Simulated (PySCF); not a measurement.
Symmetry of computed structures. Method used: PySCF, PBE0-D3(BJ)/def2-SVP geometry optimisation, gas phase. The symmetry is that of the one conformer found, every atom within 0.08 Å of its image; none is proved a minimum here.

(1) `[SiH3:1][O:2][C:3]1=[CH:4][CH:5]=[CH:6][SiH2:7]1` with Si1–O2–C3–C4 180°, H–Si1–O2–C3 60° (nearest H): symmetry, top, dipole?

(2) W(CO)6 (`[O+]#[C-]->[W](<-[C-]#[O+])(<-[C-]#[O+])(<-[C-]#[O+])(<-[C-]#[O+])<-[C-]#[O+]`): symmetry, top, dipole?

(3) Point group, rotor type and polarity of `[CH3:1][O:2][C:3](=[S:4])[O:5][CH3:6]` with C1–O2–C3–S4 0°, O2–C3–O5–C6 0°, H–C1–O2–C3 -60° (nearest H), H–C6–O5–C3 -60° (nearest H)?

(4) `[O:1]=[c:2]1[nH:3][c:4](=[O:5])[nH:6][c:7](=[O:8])[nH:9]1`: symmetry, top, dipole?

(5) Point group, rotor type and polarity of `[F:1][C@H:2]1[CH:3]=[CH:4][CH2:5][CH2:6]1` with F1–C2–C3–C4 103°, C3–C4–C5–C6 12°, C4–C5–C6–C2 -20°, F1–C2–C6–C5 -96°?

(6) `CCCl` (ethyl chloride): symmetry, top, dipole?

(7) Point group, rotor type and polarity of `[CH3][Zn][F]` (ZnMeF)?

Results:

(1) Cs; asymmetric top; symmetry number 1; 2 operations, which sort the 15 atoms into 13 sets; dipole 0.61 D, in the ab plane, which is the mirror; A, B, C = 4222, 1121, 904.7 MHz; heavy atoms equivalent by symmetry: none.

(2) Oh; spherical top; symmetry number 24; 48 operations, which sort the 13 atoms into 3 sets; dipole forbidden by symmetry (computed 0.01 D); A, B, C = 583.5, 582.9, 582.1 MHz.

(3) Cs; asymmetric top; symmetry number 1; 2 operations, which sort the 12 atoms into 10 sets; dipole 4.11 D, in the ab plane, which is the mirror.

(4) D3h; oblate symmetric top; symmetry number 6; 12 operations, which sort the 12 atoms into 4 sets; dipole forbidden by symmetry (computed 0.00 D); A, B, C = 2032, 2031, 1016 MHz; heavy atoms equivalent by symmetry: O1/O5/O8, C2/C4/C7, N3/N6/N9.

(5) C1; asymmetric top; symmetry number 1; this conformer is chiral (no improper operation); dipole 1.87 D; A, B, C = 6098, 3552, 2725 MHz.

(6) Cs; near-prolate asymmetric top; symmetry number 1; 2 operations, which sort the 8 atoms into 6 sets; dipole 1.98 D, in the ab plane, which is the mirror.

(7) C3v; prolate symmetric top; symmetry number 3; 6 operations, which sort the 6 atoms into 4 sets; dipole 2.51 D, along the axis; A, B, C = 157599, 4217, 4217 MHz.

Run times: 7 timed runs behind this (PBE0-D3(BJ)/def2-SVP geometry optimisation; inputs of 6 to 15 atoms) needed 4.4 s to 3 min of wall time each (median 56 s), on one thread of various Arm Neoverse and Intel Xeon processors (where recorded). Some hosts were shared with other jobs, which can slow a run.
